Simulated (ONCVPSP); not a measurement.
## Which change was made? (Pa, ONCV)

ONCVPSP 4.0.1 input, shortened (lines: element, Z, core and valence counts, functional; n l f; lmax; l rc ep ncon nbas qcut; lloc lpopt rc5 dvloc0; l nproj debl; icmod fcfact rcfact), LDA (Perdew-Zunger), scalar-relativistic:

```
  Pa 91.00   13    5        3      upf
    1    0    2.00
    2    0    2.00
    2    1    6.00
    3    0    2.00
    3    1    6.00
    3    2   10.00
    4    0    2.00
    4    1    6.00
    4    2   10.00
    4    3   14.00
    5    0    2.00
    5    1    6.00
    5    2   10.00
    5    3    2.00
    6    0    2.00
    6    1    6.00
    6    2    1.00
    7    0    2.00
    3
    0    2.80    0.00    4    7    3.90
    1    2.25    0.00    3    6    6.40
    2    3.10    0.00    4    8    3.20
    3    1.80    0.00    4    8    9.10
    4    5    1.25    1.00
    0    2    2.30
    1    2    0.50
    2    2    2.80
    3    2    2.80
    1    0.15    0.00
```

In the p channel the program set the typed energies aside and used -0.828, 0.250 Ha.

Cutoffs, loose and tight: the cutoffs (Ha) at which the residual kinetic energy of the hardest occupied pseudo-wave falls to 1 and 0.1 mHa per electron. They do not see the model core or the augmentation charge, which bear on the density cutoff. Test errors are all-electron minus pseudo excitation energies from the reference, over the configurations 5f2 6s2 6p6 6d1 7s1; 5f2 6s2 6p6 6d1 7s0; 5f2 6s2 6p6 6d0 7s0; 5f1 6s2 6p6 6d2 7s1; variants that change the core or the reference have their own tests. The largest error is taken over the tests solved by every variant that gives reliable tests at all, those not shown here included: 5f1 6s2 6p6 6d2 7s1; 5f2 6s2 6p6 6d1 7s0; 5f2 6s2 6p6 6d1 7s1.

The base gives: outcome: generated, projector energies reset by the program; cutoff, loose: 33 Ha; cutoff, tight: 37 Ha; bound ghosts: s; GHOST(+) flags above zero: p, d; largest test error (meV): -21.

(1) After one change the result is: outcome: failed: ERROR pspot: first pseudo wave function has node, program will stop. Which change was it?
A. all radii but the core radius scaled by about 1.32 (s 3.70, p 2.96, d 4.10, f 2.38 bohr); local potential polynomial inside 1.64 bohr (lpopt 5, dvloc0 1 Ha)
B. all radii but the core radius scaled by about 0.91 (s 2.54, p 2.04, d 2.82, f 1.64 bohr); local potential polynomial inside 1.14 bohr (lpopt 5, dvloc0 1 Ha)
C. all radii but the core radius scaled by about 0.78 (s 2.18, p 1.76, d 2.42, f 1.40 bohr); local potential polynomial inside 0.98 bohr (lpopt 5, dvloc0 1 Ha)

Answers

(1) C. The others give: all radii but the core radius scaled by about 0.91 (s 2.54, p 2.04, d 2.82, f 1.64 bohr); local potential polynomial inside 1.14 bohr (lpopt 5, dvloc0 1 Ha) → outcome: generated, projector energies reset by the program; cutoff, loose: 36 Ha; cutoff, tight: 40 Ha; bound ghosts: s, p; GHOST(+) flags above zero: d; largest test error (meV): -45 | all radii but the core radius scaled by about 1.32 (s 3.70, p 2.96, d 4.10, f 2.38 bohr); local potential polynomial inside 1.64 bohr (lpopt 5, dvloc0 1 Ha) → outcome: generated, projector energies reset by the program; cutoff, loose: 26 Ha; cutoff, tight: 30 Ha; bound ghosts: none; GHOST(+) flags above zero: s, p, d; largest test error (meV): +56.

Run times: 4 timed runs behind this (1 unconverged or failed) lasted 0.5 to 6 s of wall time each, on one thread (processor not recorded).
